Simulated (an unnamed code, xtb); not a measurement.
One start relaxed at several levels (xtb for GFN2-xTB, else the unnamed code in def2-TZVP with def2 ECPs; no orbitals frozen; the unnamed code runs restricted): MoH6, start shape: trigonal prismatic.

```xyz
7

Mo     0.0000     0.0000     0.0000
H      0.2919     1.7652    -0.1027
H     -0.7132     0.4744     1.5741
H      1.5113     0.0708     0.9606
H     -0.4347     0.2249    -1.7240
H     -1.4399    -1.0659    -0.0472
H      0.7846    -1.4695    -0.6607
```
Charge 0, spin multiplicity 1.

The start has about D3h symmetry, which a relaxation tends to keep; saddle points are then followed down their imaginary modes, and whether a run stops on one can hang on numerical noise. Bonds are judged by distance (1.2 times the sum of covalent radii, 1.32 for bridging hydrogen, 1.5 where pieces are held stiffly; atoms across a flat four-ring of two O, N, S or halogen bridges, and doubly bridged s-block atoms, are not joined).

```tsv
level	first stationary point	lowering from it (kcal/mol)	final structure	point group	Mo–H bonds (Å)	lowest mode (cm⁻¹)	rough cost (core-s, shared machine)
GFN2-xTB	first-order saddle, 486i cm⁻¹	6.1	same bonds, octahedral	Oh	1.718	168	-
HF	saddle of order 3, 1075i, 462i, 462i cm⁻¹	33.2	same bonds, six-coordinate with largest angles of 117° and 117°	C3v	1.622 to 1.694	650	50
r2SCAN0	saddle of order 5, largest four 1462i, 496i, 496i, 166i cm⁻¹	49.4	same bonds, six-coordinate with largest angles of 117° and 117°	C3v	1.622 to 1.675	723	100
MP2	saddle of order 5, 1352i, 506i, 506i, 274i, 274i cm⁻¹	53.2	same bonds, six-coordinate with largest angles of 118° and 118°	C3v	1.625 to 1.669	670	80
CCSD(T)	saddle of order 3, 1463i, 441i, 441i cm⁻¹	43.5	same bonds, six-coordinate with largest angles of 117° and 117°	C3v	1.632 to 1.685	665	1000
```

HF: Another start of this set ends 2.99 kcal/mol lower at this level (six-coordinate with largest angles of 166° and 163°, a dihydride with two H2 ligands, shortest H···H contact 0.78 Å; C1).
CCSD(T): Frozen orbitals beyond the core potentials: 0.
